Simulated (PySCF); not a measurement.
Electric field gradients of Mo(thiophene)(CO)3 (SMILES [O+]#[C-]->[Mo]1234(<-[C-]#[O+])(<-[C-]#[O+])<-[cH]5[cH]->1[cH]->2[s]->3[cH]->45)

Geometry:
```csv
atom,x (Å),y (Å),z (Å)
Mo1,-0.032,0.280,-0.509
S2,0.169,1.559,1.705
C3,1.354,0.304,1.315
C4,0.784,-0.975,1.275
C5,-0.641,-0.936,1.380
C6,-1.129,0.372,1.503
H7,2.414,0.557,1.316
H8,1.368,-1.887,1.157
H9,-1.285,-1.814,1.352
H10,-2.161,0.682,1.658
C11,1.296,1.012,-1.775
O12,2.094,1.434,-2.490
C13,-1.487,1.125,-1.544
O14,-2.357,1.625,-2.108
C15,-0.172,-1.232,-1.729
O16,-0.251,-2.141,-2.439
```

[PySCF integrals, density fitting: field gradients with picture change; PBE0/pcSseg-1 (x2c-TZVPall-2c with s functions decontracted on Mo), two-component X2C with spin–orbit coupling (screened-nuclear two-electron part), gas phase, Gaussian nuclear model, PBE0-D3(BJ)/def2-SVP geometry]

Quadrupole moments (barn): 95Mo -0.022, 33S -0.0678. Density functionals give field gradients at transition metals only roughly, most of all for d10 centres.

Question: Give Vzz, the asymmetry η and eQq/h.

Answer: 
```json
{"nucleus": "95Mo", "atoms": "Mo1", "Vzz (au)": "0.825", "η": "0.33", "eQq/h (MHz)": "-4.27"}
{"nucleus": "33S", "atoms": "S2", "Vzz (au)": "1.714", "η": "0.71", "eQq/h (MHz)": "-27.3"}
```

Question: What do the heavy atoms' gradients become without picture change?

Answer: 
| atoms | with picture change | without |
| --- | --- | --- |
| Mo1 | 0.825 | 0.880 |

Vzz in au. Without picture change the untransformed operator acts on decoupled orbitals, whose amplitude near the nucleus is too large.

Run time: the PySCF run behind this (16 atoms in its input) needed 7.2 min of wall time on one thread of Intel Xeon 6975P-C, with a peak memory of 2.3 GiB. The host was shared with other jobs, which can slow a run.
